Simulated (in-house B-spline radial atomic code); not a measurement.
Fl⁸⁺. Computed with a B-spline radial atomic code. Model: all-electron spherical atom, spin shells full or empty, radial basis limit, no spin-orbit coupling, Breit or QED, empty-state partial waves extrapolated as (l+1/2)^-4, RPA, G0W0 and static COHSEX of the highest shell as one setting changes (uncorrelated shells keep exact exchange).

Configuration taken from the isoelectronic series.

Empty minority-spin level lies below the highest occupied level: each spin potential is zero at infinity, spin occupations fixed.

In a row where one electron alone is correlated, RPA and GW hold only self-correlation.

Without the two-electron picture change, core correlation of heavy ions comes too large.

Given: element Fl; charge 8; filled core Rn; hamiltonian one-electron scalar X2C; mean-field start HSE06; highest l of empty states 9; nuclear rms radius 6.1036 fm; highest mean-field shell 7s up.

Shell: 5f 7 7, 6d 5 0, 7s 1 0 (electrons up and down).

```json
{"lowest nl shells left uncorrelated": "0", "RPA correlation energy (hartree)": "-10.464", "G0W0 level (eV)": "-113.63", "G0W0 minus most complete (meV)": "0", "COHSEX level (eV)": "-115.45"}
{"lowest nl shells left uncorrelated": "1", "RPA correlation energy (hartree)": "?", "G0W0 level (eV)": "?", "G0W0 minus most complete (meV)": "?", "COHSEX level (eV)": "?"}
{"lowest nl shells left uncorrelated": "2", "RPA correlation energy (hartree)": "-9.7199", "G0W0 level (eV)": "-113.63", "G0W0 minus most complete (meV)": "-0.6", "COHSEX level (eV)": "-115.45"}
{"lowest nl shells left uncorrelated": "3", "RPA correlation energy (hartree)": "-9.0013", "G0W0 level (eV)": "-113.63", "G0W0 minus most complete (meV)": "1", "COHSEX level (eV)": "-115.45"}
{"lowest nl shells left uncorrelated": "4", "RPA correlation energy (hartree)": "-8.7876", "G0W0 level (eV)": "-113.63", "G0W0 minus most complete (meV)": "-2.7", "COHSEX level (eV)": "-115.46"}
{"lowest nl shells left uncorrelated": "5", "RPA correlation energy (hartree)": "-8.1167", "G0W0 level (eV)": "-113.63", "G0W0 minus most complete (meV)": "-1", "COHSEX level (eV)": "-115.46"}
{"lowest nl shells left uncorrelated": "6", "RPA correlation energy (hartree)": "-6.9721", "G0W0 level (eV)": "-113.62", "G0W0 minus most complete (meV)": "8.4", "COHSEX level (eV)": "-115.44"}
{"lowest nl shells left uncorrelated": "7", "RPA correlation energy (hartree)": "-6.7795", "G0W0 level (eV)": "-113.63", "G0W0 minus most complete (meV)": "-3.8", "COHSEX level (eV)": "-115.47"}
{"lowest nl shells left uncorrelated": "8", "RPA correlation energy (hartree)": "-6.187", "G0W0 level (eV)": "-113.63", "G0W0 minus most complete (meV)": "-2.3", "COHSEX level (eV)": "-115.48"}
{"lowest nl shells left uncorrelated": "9", "RPA correlation energy (hartree)": "?", "G0W0 level (eV)": "?", "G0W0 minus most complete (meV)": "?", "COHSEX level (eV)": "?"}
{"lowest nl shells left uncorrelated": "10", "RPA correlation energy (hartree)": "-3.563", "G0W0 level (eV)": "-113.53", "G0W0 minus most complete (meV)": "95.9", "COHSEX level (eV)": "-115.34"}
{"lowest nl shells left uncorrelated": "11", "RPA correlation energy (hartree)": "-3.4121", "G0W0 level (eV)": "-113.56", "G0W0 minus most complete (meV)": "72.5", "COHSEX level (eV)": "-115.39"}
{"lowest nl shells left uncorrelated": "12", "RPA correlation energy (hartree)": "-2.9149", "G0W0 level (eV)": "-113.56", "G0W0 minus most complete (meV)": "65.3", "COHSEX level (eV)": "-115.43"}
{"lowest nl shells left uncorrelated": "13", "RPA correlation energy (hartree)": "-2.02", "G0W0 level (eV)": "-113.52", "G0W0 minus most complete (meV)": "107.9", "COHSEX level (eV)": "-115.33"}
{"lowest nl shells left uncorrelated": "14", "RPA correlation energy (hartree)": "-1.8361", "G0W0 level (eV)": "-113.59", "G0W0 minus most complete (meV)": "39.7", "COHSEX level (eV)": "-115.44"}
{"lowest nl shells left uncorrelated": "15", "RPA correlation energy (hartree)": "-0.49714", "G0W0 level (eV)": "-113.12", "G0W0 minus most complete (meV)": "504.8", "COHSEX level (eV)": "-114.67"}
{"lowest nl shells left uncorrelated": "16", "RPA correlation energy (hartree)": "-0.17067", "G0W0 level (eV)": "-112.87", "G0W0 minus most complete (meV)": "755", "COHSEX level (eV)": "-114.25"}
{"lowest nl shells left uncorrelated": "17", "RPA correlation energy (hartree)": "-0.0095128", "G0W0 level (eV)": "-112.15", "G0W0 minus most complete (meV)": "1480.8", "COHSEX level (eV)": "-112.71"}
```

Question: What follows for lowest nl shells left uncorrelated = 1?

Answer: RPA correlation energy -9.9843 hartree; G0W0 level -113.63 eV; G0W0 minus most complete 0.3 meV; COHSEX level -115.45 eV.

Question: What follows for lowest nl shells left uncorrelated = 9?

Answer: RPA correlation energy -5.1235 hartree; G0W0 level -113.61 eV; G0W0 minus most complete 19.9 meV; COHSEX level -115.44 eV.

Run times: 18 timed runs behind this needed 4.1 to 41 s of wall time each (median 15 s), on one thread of Intel Xeon Platinum 8259CL (Skylake/Cascade Lake). The hosts were shared, so the times are rough.
